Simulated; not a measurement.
Reactions of `C#C[Si](F)(F)[GaH2]`.

Computed with an electronic-structure code on PBE0-D4/def2-TZVP structures; ΔE is electronic, products minus reactants. CBS: MP2 limit from def2 TZ/QZ plus the TZ coupled-cluster correction, frozen cores. This one scheme is used for every species. Double bonds are as drawn, so ΔE can hold a change between cis and trans. DFT in def2-TZVPP. B3LYP here is the variant with VWN-RPA as its local correlation; programs differ in this. For Ga outer-core shells are correlated without core-valence functions, which leaves a few kJ/mol of doubt a bond. Scalar relativity is left out up to krypton. One conformer a species, not always the lowest. Close contacts that the SMILES don't draw, and that count in the energies: Ga···O 2.32 Å in `C[CH](O)[GaH2]`.

```
                                                                       reaction  B2PLYP (kJ/mol)  B3LYP-D4 (kJ/mol)  CCSD/CBS(def2) (kJ/mol)  CCSD(T)/CBS(def2) (kJ/mol)
  `C#C[Si](F)(F)[GaH2]` + `BC[SiH2]F` → `B[CH]([GaH2])[SiH2]F` + `C#C[SiH](F)F`              -28                -22                      -35                         -38
                      `C#C[Si](F)(F)[GaH2]` + CH₄ → `C#C[Si](C)(F)F` + `[GaH3]`               -5                  0                       -7                          -5
                      `C#C[Si](F)(F)[GaH2]` + H–F → `C#C[Si](F)(F)F` + `[GaH3]`             -157               -147                     -153                        -149
`C#C[Si](F)(F)[GaH2]` + `C/N=C(/C)Cl` → `C#C[Si](F)(F)Cl` + `C/N=[C](\C)[GaH2]`              -90                -84                     -102                        -100
                     `C#C[Si](F)(F)[GaH2]` + HCl → `C#C[Si](F)(F)Cl` + `[GaH3]`              -98                -92                      -96                         -95
       `C#C[Si](F)(F)[GaH2]` + `CC(O)Cl` → `C[CH](O)[GaH2]` + `C#C[Si](F)(F)Cl`             -101                -93                     -107                        -108
```

Largest T1 diagnostic: 0.013, for `C#C[Si](F)(F)[GaH2]`.

Wall-clock times of runs on species here (2 to 13 atoms): PBE0-D4/def2-TZVPP single point (15 runs), 0.15 to 5.5 s each on 2 to 4 threads, plus one NVIDIA H100 GPU for one of the runs; CCSD(T)/def2-TZVPP single point (15 runs), 0.25 s to 6.2 min each on 2 to 4 threads, plus one NVIDIA H100 GPU for 2 of the runs. They ran on various AMD EPYC, Arm Neoverse and Intel Xeon processors (where recorded). Some hosts and some GPUs were shared with other jobs. The program was a development build.
